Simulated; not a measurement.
Dispersion coefficients C6 (hartree bohr^6) between ground-configuration atoms and ions, from the Casimir-Polder integral (3/pi) of alpha_A(iw) alpha_B(iw). Calculated with a radial shooting solver on a logarithmic mesh with Libxc functionals: non-relativistic Kohn-Sham, LDA (Slater exchange, Perdew-Wang correlation), spin-polarised, spherical densities, point nucleus; open shells are filled with parallel spins first (spin-orbit coupling, left out, can overturn this in heavy ions). Response by self-consistent Sternheimer equations with the Hartree and adiabatic LDA kernel.

\begin{tabular}{lrrrrrrrrr}
C6 & Cu & Zn+ & Ga2+ & Ge3+ & As4+ & Se5+ & Br6+ & Kr7+ & Rb8+ \\ \hline
Cu & 266.8 &  &  &  &  &  &  &  &  \\
Zn+ & 134.8 & 70.92 &  &  &  &  &  &  &  \\
Ga2+ & 83.59 & 45.03 & 29.00 &  &  &  &  &  &  \\
Ge3+ & 57.33 & 31.40 & 20.42 & 14.49 &  &  &  &  &  \\
As4+ & 41.81 & 23.20 & 15.21 & 10.85 & 8.163 &  &  &  &  \\
Se5+ & 31.80 & 17.83 & 11.76 & 8.434 & 6.368 & 4.984 &  &  &  \\
Br6+ & 24.94 & 14.11 & 9.360 & 6.737 & 5.103 & 4.004 & 3.225 &  &  \\
Kr7+ & 20.03 & 11.42 & 7.611 & 5.497 & 4.175 & 3.284 & 2.650 & 2.182 &  \\
Rb8+ & 16.40 & 9.407 & 6.297 & 4.562 & 3.473 & 2.738 & 2.213 & 1.825 & 1.529 \\
\end{tabular}

Static polarisabilities (bohr^3): Cu ([Ar] 3d10 4s1) 41.52, Zn+ ([Ar] 3d10 4s1) 16.99, Ga2+ ([Ar] 3d10 4s1) 9.440, Ge3+ ([Ar] 3d10 4s1) 6.016, As4+ ([Ar] 3d10 4s1) 4.154, Se5+ ([Ar] 3d10 4s1) 3.026, Br6+ ([Ar] 3d10 4s1) 2.292, Kr7+ ([Ar] 3d10 4s1) 1.787, Rb8+ ([Ar] 3d10 4s1) 1.426. The combination rule 2 Ca Cb / ((alpha_b/alpha_a) Ca + (alpha_a/alpha_b) Cb) gives 23.52 for Cu-Br6+, against 24.94 from the integral.

Timing: 9 timed runs behind this took 0.67 to 3.7 s of wall time each (median 0.7 s), on one thread (processor not recorded).
